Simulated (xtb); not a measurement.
xtb was given this input:
```
$ xtb mol.xyz --gfn 1 --chrg 1 --uhf 2 --json

# file mol.xyz
8

C      1.61953144     0.05803377    -0.23682467
Si     0.02757061    -0.31501688     0.47248309
C     -1.50296767     0.33793466    -0.46954040
H      2.49596000    -0.47529916     0.10355807
H      1.84054048     1.09295016    -0.47418082
H     -1.25694284     1.27314064    -0.96834207
H     -1.81688614    -0.37491229    -1.22837557
H     -2.34804259     0.51854633     0.19076750
```

### Question
Give the total energy at the level GFN1-xTB in xtb.

### Answer
-8.1382 Eh

### Question
Give the partial charges in atom order at the level GFN1-xTB.

### Answer
C1 -0.02, Si2 0.59, C3 -0.12, H4 0.12, H5 0.12, H6 0.11, H7 0.11, H8 0.11
